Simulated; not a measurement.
Q: Valence configurations of neutral flerovium (all share [Rn]). Calculated with a radial shooting solver on a logarithmic mesh with Libxc functionals: scalar-relativistic Kohn-Sham, PBE, spin-polarised, spherical densities, point nucleus; open shells are filled with parallel spins first (spin-orbit coupling, left out, can overturn this in heavy ions). Order these by energy: 5f14 6d10 7s2 7p2; 5f13.5 6d8.5 7s2 7p4; 5f12 6d10 7s2 7p4; 5f14 6d10 7s1 7p3; 5f14 6d8.5 7s2 7p3.5; 5f13 6d10 7s2 7p3; 5f13.5 6d10 7s2 7p2.5; 5f13.5 6d9.5 7s1 7p4; 5f14 6d9.5 7s1 7p3.5; 5f14 6d9 7s2 7p3.

A: From the lowest, in eV above it: 5f14 6d10 7s2 7p2 0.000; 5f14 6d10 7s1 7p3 11.579; 5f14 6d9 7s2 7p3 14.064; 5f14 6d9.5 7s1 7p3.5 19.667; 5f14 6d8.5 7s2 7p3.5 22.607; 5f13.5 6d10 7s2 7p2.5 48.499; 5f13.5 6d9.5 7s1 7p4 70.505; 5f13.5 6d8.5 7s2 7p4 74.406; 5f13 6d10 7s2 7p3 99.465; 5f12 6d10 7s2 7p4 210.53. A standard periodic table (an extrapolation for this element) lists [Rn] 5f14 6d10 7s2 7p2 as the ground configuration; this level of theory agrees among the configurations tried. The energies are those of spherical high-spin densities, not of single terms.

Time and hardware: 10 timed runs behind this needed 0.55 to 0.59 s of wall time each (median 0.56 s), on one thread (processor not recorded).
